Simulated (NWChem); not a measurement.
```
           SMILES          formula       geometry optimised at
-  --------------  ---------------  --------------------------
A          N[Si]S  SiNH3S, singlet               PBE0/def2-SVP
B    [OH][Ca][Br]           CaHOBr         PBE-D3(BJ)/def2-SVP
C  [Be]([I])[NH2]           BeNH2I               PBE0/def2-SVP
D   [Be]([F])[SH]            BeHSF  B3LYP/6-31G* (spherical d)
```

Rank by lowest singlet excitation energy, lowest first, as NWChem gives it at PBE/def2-SVPD, TDA; def2 core potentials past Kr. Flexible species stand in one conformer each, which need not be the lowest.

B (3.75 eV), A (4.43 eV), C (5.09 eV), D (5.52 eV)
